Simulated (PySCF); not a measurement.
oxetane-3-carbonitrile (C4H5NO), SMILES N#CC1COC1. Heavy atoms are numbered as in [N:1]#[C:2][CH:3]1[CH2:4][O:5][CH2:6]1. Hydrogens are named by the atom that carries them.

The structure is a stationary point at TPSSh-D3(BJ)/def2-SVP.

Computed with PBE0/def2-TZVP (PySCF).

ESP charges are fitted to the potential on shells at 1.4 to 2.0 van der Waals radii. Atomic charges (e), one atom of each kind:

```tsv
atom	IAO	meta-Löwdin	ESP fit	Löwdin
N1	___	-0.22	-0.42	0.06
C2	___	0.10	0.26	-0.18
C3 (CH)	___	-0.14	-0.14	-0.22
C4 (CH2)	-0.03	0.02	0.11	-0.24
O5	-0.42	-0.41	-0.37	0.14
H on C3	0.18	0.15	0.14	0.18
H on C4	0.15	0.12	0.07	0.12
```

**Question.** Fill in the missing entries. (An estimate is asked for; the answer gives what the named calculation found.)

**Answer.** 
- N1, IAO: -0.24
- C2, IAO: 0.13
- C3 (CH), IAO: -0.19

**Question.** Give the Mayer and Wiberg (Löwdin basis) orders of the bonds. (The exact figures need the calculation; the answer reports its results.)

**Answer.** 
```json
[
 {"bond": "N1–C2", "Mayer": "3.06", "Wiberg": "3.31"},
 {"bond": "C2–C3", "Mayer": "1.00", "Wiberg": "1.27"},
 {"bond": "C3–C4", "Mayer": "0.99", "Wiberg": "1.10"},
 {"bond": "C4–O5", "Mayer": "1.03", "Wiberg": "1.43"},
 {"bond": "C3–C6", "Mayer": "0.99", "Wiberg": "1.10"},
 {"bond": "O5–C6", "Mayer": "1.03", "Wiberg": "1.43"}
]
```
